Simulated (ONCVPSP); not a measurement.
## Cutoff test, lawrencium, ONCV

ONCVPSP 4.0.1 input, shortened (lines: element, Z, core and valence counts, functional; n l f; lmax; l rc ep ncon nbas qcut; lloc lpopt rc5 dvloc0; l nproj debl; icmod fcfact rcfact), LDA (Perdew-Zunger), scalar-relativistic:

```
  Lr 103.00   12    6        3      upf
    1    0    2.00
    2    0    2.00
    2    1    6.00
    3    0    2.00
    3    1    6.00
    3    2   10.00
    4    0    2.00
    4    1    6.00
    4    2   10.00
    4    3   14.00
    5    0    2.00
    5    1    6.00
    5    2   10.00
    5    3   14.00
    6    0    2.00
    6    1    6.00
    7    0    2.00
    7    1    1.00
    3
    0    1.75    0.00    3    8    6.80
    1    2.65    0.00    4    7    5.20
    2    1.10    0.00    4    8   11.90
    3    1.10    0.00    5   10   18.00
    2    5    1.10    0.00
    0    2    0.60
    1    2    1.90
    2    0    0.70
    3    1    2.20
    3    6.00    1.10
```

Q: For each optimised wave give the share of its norm inside rc, the residual kinetic energy above qcut (Ha) and the cutoffs (Ha) for errors of 10, 1, 0.1 and 0.01 mHa per electron.

A:

```csv
wave,norm inside rc,residual KE,10 mHa,1 mHa,0.1 mHa,0.01 mHa
6s,0.928,5.3e-06,13.3,17.0,19.7,23.0
7s,0.055,3.3e-06,10.9,15.7,19.1,22.1
6p,0.971,7.8e-08,6.2,8.1,9.7,11.0
7p,0.055,2.7e-07,3.9,5.9,7.5,8.8
5d,0.939,1.1e-04,54.1,62.9,71.4,181.2
5f,0.680,1.3e-08,84.5,102.9,118.4,131.2
```

The occupied waves need 103 Ha and 118 Ha for 1 and 0.1 mHa. Note: ghosts flagged at negative energy: s at -235.1 eV, p at -50.4 eV; no localised positive-energy state flagged. A true bound ghost makes a file unfit for plane-wave use. 1 of 4 tests not solved or not reliable.

Time and hardware: the ONCVPSP run behind this needed 7.7 s on one thread (processor not recorded).
